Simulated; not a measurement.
Q: At40+, 45 electrons, occupied as [Kr] 4d9. Method: Dirac Kohn-Sham, PBE, spin-unpolarised, spherical densities, finite nucleus; open shells fill j = l - 1/2 first; Fermi nuclear charge, rms radius 5.5391 fm; computed with a radial shooting solver on a logarithmic mesh with Libxc functionals.

Spin-orbit splittings of the eigenvalues, e(l+1/2) - e(l-1/2), with zeta = 2 splitting/(2l+1) and mean radii in bohr:

shell  occ.  splitting (eV)  zeta (eV)  <r> j=l-1/2  <r> j=l+1/2
2p        6            2599       1732      0.05197      0.06127
3p        6           594.8      396.5       0.1550       0.1713
3d       10               ?          ?       0.1484       0.1533
4p        6           179.7      119.8       0.3365       0.3626
4d        9           36.87      14.75       0.3522       0.3596

Estimate the 3d splitting.

A: 125.1 eV (zeta = 50.06 eV).

The run behind this took 0.09 s of wall time on one thread (processor not recorded).
